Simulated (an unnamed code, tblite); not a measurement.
Removing and adding an electron: Ag(PMe2H)H (C₂H₈AgP). Total charge 0; singlet. Geometry: PBE0-D4/def2-SVP. The unnamed code, gas phase; energy differences of separate SCF runs; the oxidised species was run as a doublet alone; the reduced species was run as a doublet alone.

```xyz
12

Ag   -1.318   -1.422   -1.729
P    -0.464   -0.175    0.163
C     1.102   -0.785    0.897
C    -0.154    1.611   -0.119
H    -1.293   -0.121    1.315
H     0.963   -1.823    1.233
H     1.430   -0.167    1.745
H     1.882   -0.783    0.121
H     0.569    1.720   -0.940
H    -1.092    2.095   -0.428
H     0.236    2.110    0.780
H    -1.861   -2.260   -3.039
```

In the def2 sets Ag takes a core potential; there is no spin–orbit coupling. The xTB rows come from tblite.

```tsv
level	−HOMO (eV)	vertical IE (eV)	−LUMO (eV)	vertical EA (eV)	HOMO–LUMO gap (eV)	IE − EA (eV)	remarks
GFN1-xTB	9.11	12.78	6.00	3.09	3.12	9.70	–
GFN2-xTB	8.97	13.03	5.44	2.88	3.53	10.15	–
PBE-D4/def2-TZVP	4.97	8.11	1.20	–	3.77	–	–
PBE-D4/def2-TZVPD	4.99	–	1.33	-0.39	3.67	–	HOMO above zero (-1 doublet)
r2SCAN-D4/def2-TZVP	5.12	8.06	0.91	–	4.22	–	–
r2SCAN-D4/def2-TZVPD	5.14	–	0.98	-0.54	4.16	–	HOMO above zero (-1 doublet)
PBE0-D4/def2-TZVP	5.90	8.01	0.46	–	5.44	–	–
PBE0-D4/def2-TZVPD	5.91	–	0.62	-0.54	5.30	–	HOMO above zero (-1 doublet)
```

   A HOMO above zero means that the electron is unbound at that level or that self-interaction error raises the level; the energy of removing that electron tells which. Raw xTB energy differences between charge states are shifted by several eV; the methods need an empirical correction for them. A negative affinity means that the extra electron isn't bound; its size then hangs on the basis.

Run times (inputs of 12 atoms) on Intel Xeon at 2.5 GHz, for example: r2SCAN-D4/def2-TZVPD single point in the unnamed code (2 runs), 10 to 55 s each on 4 threads. Each time covers all that its run computed. The hosts were shared, and the unnamed code was a development build.
